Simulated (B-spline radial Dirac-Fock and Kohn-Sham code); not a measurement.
# Atomic SCF run for Cm⁶⁺

ΔSCF core binding energies without Breit or QED terms, calculated with a B-spline atomic structure program. Keys: rel is the Hamiltonian (dirac, or spin-free x2c and nr, where L3 and M5 stand for the whole 2p and 3d shells), method is hf or an exchange,correlation pair (spin-unpolarised, also for the hole states), nuc the nuclear model, radius_factor scales its radius, rmax is the box in bohr, h the logarithmic mesh step, order the B-spline order, points the quadrature points per cell, c_factor scales the speed of light, and damp, ndamp, maxit and tol steer the iteration. The run stops when the commutator error falls below 10·tol·max(1, Z/10), or the numerical noise floor, and the energy has settled to about 1e-8 Ha; the virial ratio is −V/T.

Input (task.json):

```json
{"items": [{"Z": 96, "q": 6, "cfg": [[1, 0, 2], [2, 0, 2], [2, 1, 6], [3, 0, 2], [3, 1, 6], [3, 2, 10], [4, 0, 2], [4, 1, 6], [4, 2, 10], [4, 3, 14], [5, 0, 2], [5, 1, 6], [5, 2, 10], [5, 3, 4], [6, 0, 2], [6, 1, 6]], "A": 247, "rrms": 5.8153, "do": "settings", "holes": ["K", "L3", "M5"],
  "settings": [{"rel": "dirac", "method": "hf", "nuc": "fermi", "radius_factor": 1.0, "rmax": 45.0, "h": 0.3, "order": 8, "points": 10, "c_factor": 1.0, "maxit": 60, "damp": 0.5, "ndamp": 3, "tol": 1e-08}]}]}
```

Command: `python xray2_run.py task.json out`

Ground-state iterations:

```
iter   energy (Ha)        error
   1   -31299.96732666  4.35e+00
   2   -31314.33620976  5.09e-01
   3   -31317.22790387  1.57e-01
   4   -31317.48081832  5.51e-02
   5   -31317.50956670  1.92e-02
   6   -31317.51297178  4.30e-03
   7   -31317.51325992  4.99e-04
   8   -31317.51326218  1.13e-04
   9   -31317.51326232  2.72e-06
  10   -31317.51326232  3.90e-07
```

The ground state converged in 10 iterations, with total energy -31317.51326 Ha, virial ratio 1.79870 and highest orbital energy -88.26 eV. ΔSCF binding energies: K (1s) 129178.2 eV, L3 (2p3/2) 19131.1 eV, M5 (3d5/2) 4113.8 eV.
